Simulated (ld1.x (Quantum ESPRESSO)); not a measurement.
# An odd input for ld1.x (Quantum ESPRESSO) 7.5 (Po (Z = 84))

Command:

```bash
ld1.x < Po.in > Po.out
```

Input:

```
&input
   title='Po', zed=84., rel=1, dft='LDA+U', iswitch=3,
   config='[Xe] 4f14 5d10 6s2 6p4',
   nld=3, rlderiv=2.65, eminld=-4.0, emaxld=5.0, deld=0.02
 /
 &inputp
   pseudotype=2, tm=.true., lloc=0,
   nlcc=.true., rcore=1.05,
   file_pseudopw='Po.UPF', file_wfcaegen='ae.wfc', file_wfcncgen='nc.wfc', file_beta='beta', file_chi='chi'
 /
3
6P  2  1   4.00   0.00  2.45  2.45  0.0
5D  3  2  10.00   0.00  1.80  1.80  0.0
6S  1  0   2.00   0.00  1.75  1.75  0.0
 &test
   configts(1)='5d10 6s2 6p4'
 /
```

Output:

```
Program LD1 v.7.5

 %%%%%%%%%%%%%%%%%%%%%%%%%%%%%%%%%%%%%%%%%%%%%%%%%%%%%%%%%%%%%%%%%%%%%%%%%%%%%%
     Error in routine set_dft_from_name (1):
     LDA+U: unrecognized dft
 %%%%%%%%%%%%%%%%%%%%%%%%%%%%%%%%%%%%%%%%%%%%%%%%%%%%%%%%%%%%%%%%%%%%%%%%%%%%%%

     stopping ...
```

Task: This input was made by a single change from one that runs to its end. What was changed?

Result: The change: functional typed as LDA+U. The program refuses the input: "set_dft_from_name: LDA+U: unrecognized dft".
